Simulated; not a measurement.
Nudged elastic band run: H₇PSn

The input (input.yaml):

```yaml
crystal:
  periodic: [false, false, false]
  atoms:
    - { symbol: Sn, position_ang: [0.496475, -0.09144, -0.203716] }
    - { symbol: H, position_ang: [0.810787, -0.222109, 1.466084] }
    - { symbol: H, position_ang: [1.951168, 0.199898, -1.042674] }
    - { symbol: H, position_ang: [-0.587184, 1.195983, -0.4709] }
    - { symbol: H, position_ang: [-0.198316, -1.542961, -0.76462] }
    - { symbol: P, position_ang: [-3.373317, 0.234957, 1.538298] }
    - { symbol: H, position_ang: [-2.900539, -0.649416, 0.537763] }
    - { symbol: H, position_ang: [-3.792017, -0.808766, 2.400782] }
    - { symbol: H, position_ang: [-2.107556, 0.371754, 2.159184] }
basis:
  gaussian: { orbitals: def2-SVP }
hamiltonian:
  xc: { name: BHLYP }
  dispersion: d4
neb:
  order_check: false
  images: 7
  f_tol: 0.05
  max_iterations: 60
  final_atoms:
    - { symbol: Sn, position_ang: [-0.59314653, -0.15455296, -0.62958975] }
    - { symbol: H, position_ang: [0.18828813, 0.22753283, 3.33838087] }
    - { symbol: H, position_ang: [0.86812598, 0.03304391, 0.22928566] }
    - { symbol: H, position_ang: [-0.71911853, 1.0709107, -1.81021341] }
    - { symbol: H, position_ang: [-0.60640992, -1.68122466, -1.39486756] }
    - { symbol: P, position_ang: [-2.51227977, 0.11522786, 0.98809763] }
    - { symbol: H, position_ang: [-3.49064317, -0.3089685, 0.05402258] }
    - { symbol: H, position_ang: [-2.34832616, -1.17420304, 1.55361116] }
    - { symbol: H, position_ang: [-0.48698904, 0.56013387, 3.29147383] }
  initial_path:
    images:
      - { positions_ang: [[0.496475, -0.09144, -0.203716], [0.810787, -0.222109, 1.466084], [1.951168, 0.199898, -1.042674], [-0.587184, 1.195983, -0.4709], [-0.198316, -1.542961, -0.76462], [-3.373317, 0.234957, 1.538298], [-2.900539, -0.649416, 0.537763], [-3.792017, -0.808766, 2.400782], [-2.107556, 0.371754, 2.159184]] }
      - { positions_ang: [[0.37111131, -0.06515989, -0.15408947], [0.60969432, -0.16530639, 1.62074836], [1.87151339, 0.15817255, -0.93037379], [-0.65093991, 1.25381517, -0.49673884], [-0.35197677, -1.51024902, -0.71998258], [-3.18480186, 0.17198547, 1.37353346], [-3.02062067, -0.71375911, 0.42242756], [-3.50833207, -0.71901756, 2.35836198], [-1.83614674, 0.27741879, 2.14631432]] }
      - { positions_ang: [[0.24574762, -0.03887979, -0.10446293], [0.40860165, -0.10850378, 1.77541273], [1.79185877, 0.11644709, -0.81807358], [-0.71469582, 1.31164734, -0.52257768], [-0.50563755, -1.47753705, -0.67534516], [-2.99628671, 0.10901394, 1.20876892], [-3.14070235, -0.77810222, 0.30709213], [-3.22464714, -0.62926913, 2.31594196], [-1.56473749, 0.18308357, 2.13344464]] }
      - { positions_ang: [[0.12038394, -0.01259968, -0.0548364], [0.20750897, -0.05170116, 1.93007709], [1.71220416, 0.07472164, -0.70577338], [-0.77845173, 1.36947952, -0.54841653], [-0.65929832, -1.44482507, -0.63070775], [-2.80777157, 0.04604241, 1.04400438], [-3.26078402, -0.84244532, 0.19175669], [-2.94096221, -0.53952069, 2.27352193], [-1.29332823, 0.08874836, 2.12057495]] }
      - { positions_ang: [[-0.00497975, 0.01368043, -0.00520987], [0.0064163, 0.00510145, 2.08474145], [1.63254954, 0.03299619, -0.59347317], [-0.84220763, 1.42731169, -0.57425537], [-0.81295909, -1.41211309, -0.58607033], [-2.61925642, -0.01692912, 0.87923984], [-3.38086569, -0.90678843, 0.07642126], [-2.65727728, -0.44977226, 2.23110191], [-1.02191897, -0.00558685, 2.10770527]] }
      - { positions_ang: [[-0.15202145, -0.02837792, -0.16130484], [0.05188426, 0.06070929, 2.39815131], [1.44144365, 0.03300812, -0.38778346], [-0.81143536, 1.33821144, -0.88324488], [-0.7613218, -1.47939099, -0.78826964], [-2.59251226, 0.01611012, 0.90645428], [-3.40831006, -0.75733345, 0.07082159], [-2.5800395, -0.63087995, 2.06172922], [-0.88818649, 0.13584333, 2.40364741]] }
      - { positions_ang: [[-0.29906314, -0.07043627, -0.31739981], [0.09735221, 0.11631714, 2.71156116], [1.25033776, 0.03302005, -0.18209375], [-0.78066308, 1.2491112, -1.19223439], [-0.7096845, -1.54666888, -0.99046894], [-2.5657681, 0.04914937, 0.93366873], [-3.43575443, -0.60787847, 0.06522192], [-2.50280172, -0.81198765, 1.89235654], [-0.75445401, 0.27727351, 2.69958955]] }
      - { positions_ang: [[-0.44610483, -0.11249461, -0.47349478], [0.14282017, 0.17192498, 3.02497101], [1.05923187, 0.03303198, 0.02359596], [-0.7498908, 1.16001095, -1.5012239], [-0.65804721, -1.61394677, -1.19266825], [-2.53902393, 0.08218861, 0.96088318], [-3.4631988, -0.45842348, 0.05962225], [-2.42556394, -0.99309535, 1.72298385], [-0.62072152, 0.41870369, 2.99553169]] }
      - { positions_ang: [[-0.59314653, -0.15455296, -0.62958975], [0.18828813, 0.22753283, 3.33838087], [0.86812598, 0.03304391, 0.22928566], [-0.71911853, 1.0709107, -1.81021341], [-0.60640992, -1.68122466, -1.39486756], [-2.51227977, 0.11522786, 0.98809763], [-3.49064317, -0.3089685, 0.05402258], [-2.34832616, -1.17420304, 1.55361116], [-0.48698904, 0.56013387, 3.29147383]] }
```

Run as:

```bash
$ dft run input.yaml --threads 1 --pin off --max-ram 2048MiB --backend cpu --events-out ev --progress --plain --runs-dir out
```

Output, in part (warnings, iteration lines, the closing report on the highest movable image, with atoms numbered from 0):

```
NEB end point (image 0): max|allowed force component| = 8.385e-3 eV/Å (the criterion of neb.relax_end_points is 1.000e-2)
NEB end point (image 8): max|allowed force component| = 2.534e-2 eV/Å (the criterion of neb.relax_end_points is 1.000e-2)
NEB iter   1: max|band force component| = 5.193e0 eV/Å  barrier→ = 5.1128 eV  barrier← = 5.1466 eV  Δτ_max = 0.2000 Å  (228 SCF iters)
NEB iter   2: max|band force component| = 6.497e0 eV/Å  barrier→ = 3.9295 eV  barrier← = 3.9634 eV  Δτ_max = 0.1009 Å  (186 SCF iters)
NEB iter   3: max|band force component| = 1.823e0 eV/Å  barrier→ = 3.4259 eV  barrier← = 3.4597 eV  Δτ_max = 0.2000 Å  (168 SCF iters)
NEB iter   4: max|band force component| = 9.370e-1 eV/Å  barrier→ = 2.6242 eV  barrier← = 2.6580 eV  Δτ_max = 0.2000 Å  (164 SCF iters)
NEB iter   5: max|band force component| = 8.339e-1 eV/Å  barrier→ = 2.5246 eV  barrier← = 2.5585 eV  Δτ_max = 0.1501 Å  (161 SCF iters)
NEB iter   6: max|band force component| = 2.779e0 eV/Å  barrier→ = 2.2758 eV  barrier← = 2.3096 eV  CI = image 3  Δτ_max = 0.2000 Å  (159 SCF iters)
NEB iter   7: max|band force component| = 1.803e0 eV/Å  barrier→ = 2.3069 eV  barrier← = 2.3407 eV  CI = image 3  Δτ_max = 0.2000 Å  (155 SCF iters)
NEB iter   8: max|band force component| = 2.944e0 eV/Å  barrier→ = 2.6264 eV  barrier← = 2.6602 eV  CI = image 4  Δτ_max = 0.2000 Å  (159 SCF iters)
NEB iter   9: max|band force component| = 1.802e0 eV/Å  barrier→ = 2.5012 eV  barrier← = 2.5350 eV  CI = image 4  Δτ_max = 0.2000 Å  (159 SCF iters)
NEB iter  10: max|band force component| = 2.704e0 eV/Å  barrier→ = 2.3860 eV  barrier← = 2.4198 eV  CI = image 4  Δτ_max = 0.2000 Å  (165 SCF iters)
NEB iter  11: max|band force component| = 4.345e0 eV/Å  barrier→ = 3.2047 eV  barrier← = 3.2385 eV  CI = image 4  Δτ_max = 0.1988 Å  (164 SCF iters)
NEB iter  12: max|band force component| = 3.322e0 eV/Å  barrier→ = 3.2202 eV  barrier← = 3.2540 eV  CI = image 4  Δτ_max = 0.2000 Å  (164 SCF iters)
NEB iter  13: max|band force component| = 2.791e0 eV/Å  barrier→ = 3.2108 eV  barrier← = 3.2446 eV  CI = image 4  Δτ_max = 0.1998 Å  (167 SCF iters)
NEB iter  14: max|band force component| = 2.122e0 eV/Å  barrier→ = 3.2125 eV  barrier← = 3.2463 eV  CI = image 4  Δτ_max = 0.2000 Å  (168 SCF iters)
NEB iter  15: max|band force component| = 1.085e0 eV/Å  barrier→ = 3.3698 eV  barrier← = 3.4036 eV  CI = image 4  Δτ_max = 0.2000 Å  (165 SCF iters)
NEB iter  16: max|band force component| = 7.087e-1 eV/Å  barrier→ = 3.2373 eV  barrier← = 3.2712 eV  CI = image 4  Δτ_max = 0.1757 Å  (157 SCF iters)
NEB iter  17: max|band force component| = 3.645e-1 eV/Å  barrier→ = 3.1547 eV  barrier← = 3.1885 eV  CI = image 4  Δτ_max = 0.0759 Å  (167 SCF iters)
NEB iter  18: max|band force component| = 2.952e-1 eV/Å  barrier→ = 3.1447 eV  barrier← = 3.1785 eV  CI = image 4  Δτ_max = 0.1997 Å  (164 SCF iters)
NEB iter  19: max|band force component| = 3.477e-1 eV/Å  barrier→ = 3.1371 eV  barrier← = 3.1710 eV  CI = image 4  Δτ_max = 0.1000 Å  (164 SCF iters)
NEB iter  20: max|band force component| = 1.660e-1 eV/Å  barrier→ = 3.1296 eV  barrier← = 3.1634 eV  CI = image 4  Δτ_max = 0.1480 Å  (160 SCF iters)
NEB iter  21: max|band force component| = 1.721e-1 eV/Å  barrier→ = 3.1147 eV  barrier← = 3.1485 eV  CI = image 4  Δτ_max = 0.0741 Å  (156 SCF iters)
NEB iter  22: max|band force component| = 2.030e-1 eV/Å  barrier→ = 3.1052 eV  barrier← = 3.1390 eV  CI = image 4  Δτ_max = 0.0371 Å  (160 SCF iters)
NEB iter  23: max|band force component| = 1.594e-1 eV/Å  barrier→ = 3.1003 eV  barrier← = 3.1341 eV  CI = image 4  Δτ_max = 0.0371 Å  (155 SCF iters)
NEB iter  24: max|band force component| = 9.531e-2 eV/Å  barrier→ = 3.0953 eV  barrier← = 3.1291 eV  CI = image 4  Δτ_max = 0.0371 Å  (149 SCF iters)
NEB iter  25: max|band force component| = 9.476e-2 eV/Å  barrier→ = 3.0901 eV  barrier← = 3.1239 eV  CI = image 4  Δτ_max = 0.0371 Å  (148 SCF iters)
NEB iter  26: max|band force component| = 9.759e-2 eV/Å  barrier→ = 3.0850 eV  barrier← = 3.1188 eV  CI = image 4  Δτ_max = 0.0371 Å  (150 SCF iters)
NEB iter  27: max|band force component| = 8.940e-2 eV/Å  barrier→ = 3.0800 eV  barrier← = 3.1138 eV  CI = image 4  Δτ_max = 0.0371 Å  (149 SCF iters)
NEB iter  28: max|band force component| = 8.817e-2 eV/Å  barrier→ = 3.0752 eV  barrier← = 3.1090 eV  CI = image 4  Δτ_max = 0.0371 Å  (147 SCF iters)
NEB iter  29: max|band force component| = 8.398e-2 eV/Å  barrier→ = 3.0705 eV  barrier← = 3.1043 eV  CI = image 4  Δτ_max = 0.0371 Å  (150 SCF iters)
NEB iter  30: max|band force component| = 6.675e-2 eV/Å  barrier→ = 3.0662 eV  barrier← = 3.1001 eV  CI = image 4  Δτ_max = 0.0371 Å  (152 SCF iters)
NEB iter  31: max|band force component| = 6.252e-2 eV/Å  barrier→ = 3.0626 eV  barrier← = 3.0964 eV  CI = image 4  Δτ_max = 0.0372 Å  (147 SCF iters)
NEB iter  32: max|band force component| = 4.363e-2 eV/Å  barrier→ = 3.0592 eV  barrier← = 3.0931 eV  CI = image 4  Δτ_max = 0.0000 Å  (304 SCF iters)
Total energy: -15224.75946713 eV, -559.4995907045 hartree
Atom 0 at    -0.107618     0.084961    -0.176045 Å, force    -0.039245     0.009829     0.010407 eV/Å
Atom 1 at    -0.168031    -0.644010     1.702643 Å, force    -0.013333     0.027224    -0.013327 eV/Å
Atom 2 at     1.595045     0.184299     0.096506 Å, force     0.034355    -0.009213    -0.000759 eV/Å
Atom 3 at    -0.608151     1.660476    -0.586888 Å, force     0.004358    -0.017401     0.027330 eV/Å
Atom 4 at    -0.473723    -1.250698    -1.145439 Å, force    -0.002946    -0.004816    -0.014941 eV/Å
Atom 5 at    -2.892802    -0.089351     0.817976 Å, force    -0.013449    -0.000859    -0.019302 eV/Å
Atom 6 at    -3.048617    -1.383765     1.378055 Å, force     0.007933    -0.001960     0.012442 eV/Å
Atom 7 at    -2.891618     0.585451     2.066295 Å, force    -0.011066     0.007382    -0.002284 eV/Å
Atom 8 at    -1.104984    -0.459462     1.467097 Å, force     0.033394    -0.010186     0.000436 eV/Å
Dipole moment:     0.584612     0.004629    -0.159642 e Å
```

It converged. Neighbouring images differ by up to 3.0 eV, so the band resolves the path poorly. A vibrational analysis at the climbing image gives one clearly imaginary mode, 1787i cm⁻¹: a first-order saddle point. The orbitals stay closed-shell, which can raise the energy where a bond breaks towards radicals; this wasn't checked here.

Final band (atoms are numbered from 1 in the order of the input):

```tsv
image	path coordinate (Å)	energy (eV)	Sn1–H2 (Å)	P6–H9 (Å)	Sn1–P6 (Å)
0	0.00	0.00	1.70	1.42	4.26
1	1.58	0.01	1.70	1.42	4.54
2	3.16	0.02	1.71	1.42	4.47
3	4.74	0.11	1.71	1.41	3.73
4	6.32	3.06	2.02	1.94	2.96
5	8.52	0.06	3.26	3.06	2.54
6	10.72	0.00	4.73	4.67	2.53
7	12.93	-0.01	3.93	4.16	2.53
8	15.13	-0.03	4.06	3.10	2.52
```

Run time: 6.2 min on 1 thread of Intel(R) Xeon(R) 6975P-C (Granite Rapids), on a shared host, peak memory 0.21 GiB.
